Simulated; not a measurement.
Input (BLYP/def2-TZVPD):

Input:
```yaml
crystal:
  periodic: [false, false, false]
  atoms:
    - {symbol: F, position_ang: [-1.43609504, 0.77948595, -0.07780557]}
    - {symbol: C, position_ang: [-0.87843329, -0.49985824, 0.23940508]}
    - {symbol: Cl, position_ang: [1.12717558, -0.17693865, 0.00063329]}
    - {symbol: H, position_ang: [-0.96652992, -1.00826693, -0.74694631]}
basis:
  gaussian:
    orbitals: def2-TZVPD
hamiltonian:
  xc: {name: BLYP}
total_charge: -1
output: {forces: true}
```

Output:

```
Functional definition: BLYP
integrals: 0.04 GiB planned
702 factors; their error is unknown
mean field: 0.34 GiB planned
mean field evaluation 1: about -16288.7688 eV, gradient 5.2e1 eV
mean field evaluation 2: about -16275.6952 eV, gradient 1.0e2 eV
mean field evaluation 4: about -16293.1903 eV, gradient 1.1e1 eV
mean field evaluation 8: about -16293.4989 eV, gradient 1.4e-1 eV
mean field evaluation 16: about -16293.4830 eV, gradient 2.4e-4 eV
mean field -16293.48302171 eV, -598.7744569285 hartree, gradient 3.6e-5 eV, S^2 0.000000; 0 other end points of the search recorded, 0 dependent functions left out
the calculation of the forces begins
reference -16293.48330367 eV, -598.7744672902 hartree; 17, 17 occupied and 115, 115 virtual orbitals, 702 factors
Total energy: -16293.48330367 eV, -598.7744672902 hartree
Atom 0 at    -1.436095     0.779486    -0.077806 Å, force    -0.287708     0.534894    -0.110508 eV/Å
Atom 1 at    -0.878433    -0.499858     0.239405 Å, force     0.066226    -0.430227     0.282651 eV/Å
Atom 2 at     1.127176    -0.176939     0.000633 Å, force     0.263969     0.013293    -0.003176 eV/Å
Atom 3 at    -0.966530    -1.008267    -0.746946 Å, force    -0.042486    -0.117960    -0.168967 eV/Å
Dipole moment:     0.033102     0.126829    -0.299870 e Å
```

It need not be the lowest isomer of its formula. Whether it binds its extra electron was not tested at this geometry.
